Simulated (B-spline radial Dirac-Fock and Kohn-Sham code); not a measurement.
**Scattering functions of Th⁵⁶⁺**

System: thorium as Th⁵⁶⁺, configuration 1s2 2s2 2p6 3s2 3p6 3d10 4s2 4p4.

Method: Dirac-Fock densities. Computed with an atomic code on a B-spline grid. f₀ is the Fourier transform of the spherical electron density, S the Waller-Hartree incoherent function, and s = sin θ/λ.

```
s (Å⁻¹)      f₀       S
      0  34.000   0.000
   0.09  33.934   0.068
   0.11  33.902   0.101
   0.13  33.863   0.140
   0.16  33.793   0.212
    0.2  33.677   0.329
   0.24  33.537   0.471
    0.3  33.282   0.726
   0.37  32.920   1.083
   0.45  32.425   1.562
   0.55  31.698   2.247
   0.68  30.600   3.242
   0.83  29.169   4.475
   1.02  27.203   6.072
   1.25  24.756   7.944
   1.54  21.806  10.114
   1.89  18.686  12.418
   2.31  15.641  14.776
   2.84  12.634  17.266
   3.49   9.792  19.843
   4.28   7.366  22.464
   5.26   5.686  25.022
   6.45   4.713  27.254
```

f₀ starts at the number of electrons, 34, and has fallen to half at s ≈ 2.12 Å⁻¹. The sum of ⟨r²⟩ over the electrons is 1.104 bohr².
